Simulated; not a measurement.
Values are calculated unless marked as measured or tabulated.
The gold ion Au2+, 77 electrons, occupied as [Xe] 4f14 5d9.

Code: a radial shooting solver on a logarithmic mesh with Libxc functionals. Model: scalar-relativistic Kohn-Sham, PBE, spin-polarised, spherical densities, point nucleus; open shells are filled with parallel spins first (spin-orbit coupling, left out, can overturn this in heavy ions).

Energy parts (eV):
total: -517308.91
kinetic: 578971.36
electron-nucleus: -1285746.16
Hartree: 199306.61
exchange-correlation: -9840.73

Orbitals (lengths in bohr, moments of r in powers of bohr):
orbital,occ.,eigenvalue (eV),<r>
1s down,1,-80810.36,0.01686
1s up,1,-80810.36,0.01686
2s up,1,-14275.69,0.07111
2s down,1,-14275.62,0.07111
2p up,3,-12342.19,0.06424
2p down,3,-12342.13,0.06424
3s up,1,-3386.008,0.1838
3s down,1,-3385.980,0.1838
3p up,3,-2825.316,0.1851
3p down,3,-2825.284,0.1851
3d up,5,-2227.044,0.1677
3d down,5,-2226.989,0.1677
4s up,1,-751.9675,0.4070
4s down,1,-751.8954,0.4070
4p up,3,-568.1533,0.4335
4p down,3,-568.0867,0.4335
4d up,5,-347.6461,0.4584
4d down,5,-347.5691,0.4583
5s up,1,-130.2417,0.9265
5s down,1,-129.7464,0.9255
4f up,7,-102.8801,0.4987
4f down,7,-102.7697,0.4984
5p up,3,-81.5883,1.069
5p down,3,-80.9765,1.068
5d up,5,-27.6566,1.494
5d down,4,-26.9838,1.499
6s up,0,-22.9508,2.425
6s down,0,-22.5443,2.442
6p up,0,-14.7322,3.091
6p down,0,-14.4800,3.118

The highest occupied level is 5d down at -26.984 eV. The density falls to 0.001 e/bohr^3 at r = 3.51 bohr. For comparison, the ionisation energy in NIST's Atomic Spectra Database is 30 eV (theoretical). In exact Kohn-Sham theory the highest level is minus the ionisation energy, but local and semilocal functionals leave it too shallow, through self-interaction and a potential that decays too fast; potentials with the right tail come closer.

Cost: the calculation behind this needed 0.3 s on one thread (processor not recorded).
